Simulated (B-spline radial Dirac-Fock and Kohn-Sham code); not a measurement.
**Hs³⁺: non-radiative channels of the N5 vacancy**

System: Hs³⁺ in the configuration [Rn] 5f14 6d4 7s1 (predicted ground configuration).

Calculated with a radial B-spline solver, using independent-particle radiative and Coulomb Auger rates from relativistic LDA hole-state orbitals, with Dirac-Fock energies. Kinetic energies are configuration averages from the vacuum level; the two-hole energies are estimated from single-hole states.

| transition | kinetic energy (eV) | width (meV) | share (%) |
| --- | --- | --- | --- |
| N5-N6O3 | 11.15 | 104 | 1.5 |
| N5-N7O3 | 39.46 | 920 | 13.0 |
| N5-N6O4 | 163.9 | 64.4 | 0.9 |
| N5-N6O5 | 188.1 | 807 | 11.4 |
| N5-N7O4 | 191.7 | 968 | 13.7 |
| N5-N7O5 | 216.5 | 1600 | 22.6 |
| N5-O1O3 | 218.6 | 26.7 | 0.4 |
| N5-O2O3 | 319.3 | 27.2 | 0.4 |
| N5-N7P1 | – | 225 | 3.2 |
| N5-N7P2 | 374.3 | 211 | 3.0 |
| N5-O1O5 | 392.3 | 104 | 1.5 |
| N5-N7O6 | 396.5 | 158 | 2.2 |
| N5-N7O7 | 401.6 | 227 | 3.2 |
| N5-N7P3 | 408.6 | 150 | 2.1 |
| N5-N7P4 | 451.4 | 39.0 | 0.6 |
| N5-N7P5 | 453.7 | 60.1 | 0.8 |
| N5-O2O5 | 494.7 | 106 | 1.5 |
| N5-O1O6 | 571.2 | 38.0 | 0.5 |
| N5-O1O7 | 575.8 | 59.1 | 0.8 |
| N5-O3O5 | 659.7 | 131 | 1.8 |
| N5-O4O5 | 809.2 | 139 | 2.0 |
| N5-O5O5 | 833.6 | 153 | 2.2 |
| N5-O5O6 | 1012.2 | 146 | 2.1 |
| N5-O5O7 | 1018.1 | 175 | 2.5 |

A dash stands for an energy that rests on an unreliable hole state.

Coster-Kronig rates are the weakest part of this model and often come out 1.5 to 2.5 times too large. The listed channels hold 94 % of the non-radiative rate. Summed by principal shells, of 7.08 eV in all: NNO 69.2 %, NOO 17.7 %, NNP 10.8 %, NOP 1.9 %, NNQ 0.3 %.
